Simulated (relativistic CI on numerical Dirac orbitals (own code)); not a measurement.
**The 6d ions of charge 2+**

Method of calculation: Dirac-Coulomb-Breit CI, separate exchange-only KLI orbitals for each configuration, model QED (radiative potential, 1s self-energy scaled to tabulated hydrogen-like ionisation energies), unscaled Slater integrals (own radial code, finite nucleus).

Each species is treated in one configuration, given outside its closed core, with all valence electrons in the open shell. Radial values are for the open shell of highest l, unscaled and averaged over j; ζ includes the Breit term. Labels give the leading LS character, summed over repeated terms.

| Ion | Configuration | Its lowest level | LS weight (%) | F² (cm⁻¹) | F⁴ (cm⁻¹) | Next level | E (cm⁻¹) | ζ (cm⁻¹) |
| --- | --- | --- | --- | --- | --- | --- | --- | --- |
| Lr²⁺ | 6d | 2D_3/2 | 100 |  |  | 2D_5/2 | 4115.7 | 1640 |
| Rf²⁺ | 6d2 | 3F_2 | 92 | 44640 | 29430 | 3F_3 | 4481.5 | 2312 |
| Db²⁺ | 6d3 | 4F_3/2 | 87 | 47280 | 31260 | 4F_5/2 | 3817.2 | 3025 |
| Sg²⁺ | 6d4 | 5D_0 | 66 | 49830 | 33040 | 5D_1 | 3609.3 | 3780 |
| Bh²⁺ | 6d5 | 6S_5/2 | 81 | 52290 | 34750 | J = 5/2 (mixed) | 14383 | 4578 |
| Hs²⁺ | 6d6 | 5D_4 | 73 | 54650 | 36400 | J = 2 (mixed) | 5513 | 5422 |
| Mt²⁺ | 6d7 | ? | ? | ? | ? | ? | ? | ? |
| Ds²⁺ | 6d8 | 3F_4 | 94 | 59150 | 39540 | J = 2 (mixed) | 7538.3 | 7252 |
| Rg²⁺ | 6d9 | 2D_5/2 | 100 |  |  | 2D_3/2 | 20642 | 8241 |

Q: Fill in the row of Mt²⁺.

A: Its lowest level 4F_9/2; LS weight (%) 78; F² (cm⁻¹) 56940; F⁴ (cm⁻¹) 37990; Next level J = 3/2 (mixed); E (cm⁻¹) 10033; ζ (cm⁻¹) 6312.

NIST ASD lists another ground level for Lr²⁺ (2S1/2), Rf²⁺ (1S0), Db²⁺ (3/2), Sg²⁺ (1), Bh²⁺ (1/2), Hs²⁺ (3).

With one configuration, terms of near-neutral atoms and ions can be 10 to 25 % off, and close levels can change places.

At low charge ζ of a weakly bound d or f electron comes out too small.

Timing: 9 timed runs behind this took 0.26 to 0.35 s of wall time each (median 0.3 s), on one thread (processor not recorded).
